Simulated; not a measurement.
All-electron atom: Og in [Rn] 5f14 6d10 7s2 7p6 (a chosen configuration; the ground configuration is not known).

Calculated with a radial shooting solver on a logarithmic mesh with Libxc functionals: Dirac Kohn-Sham, BLYP, spin-unpolarised, spherical densities, point nucleus.

Energy parts (eV):
| part | energy |
|---|---|
| total | -1502093.98 |
| kinetic | 2417085.05 |
| electron-nucleus | -4417965.60 |
| Hartree | 520439.39 |
| exchange-correlation | -21652.83 |

Orbitals (lengths in bohr, moments of r in powers of bohr):
orbital  occ.  eigenvalue (eV)   <1/r>  small-component weight
1s1/2       2        -224880.9   229.8                2.43e-01
2s1/2       2        -47051.49   62.85                6.08e-02
2p1/2       2        -45559.99   62.10                6.09e-02
2p3/2       4        -30595.93   30.63                4.34e-02
3s1/2       2        -12757.62   21.24                2.13e-02
3p1/2       2        -12119.58   20.94                2.12e-02
3p3/2       4        -8459.767   12.57                1.60e-02
3d3/2       4        -7627.558   12.47                1.59e-02
3d5/2       6        -7058.546   11.44                1.50e-02
4s1/2       2        -3754.244   8.822                8.41e-03
4p1/2       2        -3455.751   8.634                8.28e-03
4p3/2       4        -2393.868   5.818                6.27e-03
4d3/2       4        -1983.887   5.651                6.03e-03
4d5/2       6        -1826.296   5.279                5.66e-03
4f5/2       6        -1290.708   5.074                5.30e-03
4f7/2       8        -1243.550   4.936                5.14e-03
5s1/2       2        -1038.504   4.042                3.29e-03
5p1/2       2        -905.3028   3.898                3.16e-03
5p3/2       4        -589.0024   2.817                2.33e-03
5d3/2       4        -411.4241   2.621                2.08e-03
5d5/2       6        -369.3616   2.467                1.93e-03
5f5/2       6        -156.2220   2.137                1.51e-03
5f7/2       8        -146.4505   2.081                1.45e-03
6s1/2       2        -222.5081   1.838                1.08e-03
6p1/2       2        -171.6597   1.715                9.71e-04
6p3/2       4         -96.0552   1.261                6.40e-04
6d3/2       4         -38.7450   1.036                4.45e-04
6d5/2       6         -31.8156  0.9657                3.94e-04
7s1/2       2         -27.6050  0.7444                2.31e-04
7p1/2       2         -14.5661  0.6293                1.67e-04
7p3/2       4          -5.3334  0.4213                7.52e-05

The highest occupied level is 7p3/2 at -5.333 eV. Summed over all electrons, <r^2> = 99.46 bohr^2, which gives a Langevin (diamagnetic) susceptibility term of -78.8 x 10^-6 cm^3/mol. The density falls to 0.001 e/bohr^3 at r = 4.89 bohr.

The calculation behind this needed 0.24 s of wall time on one thread (processor not recorded).
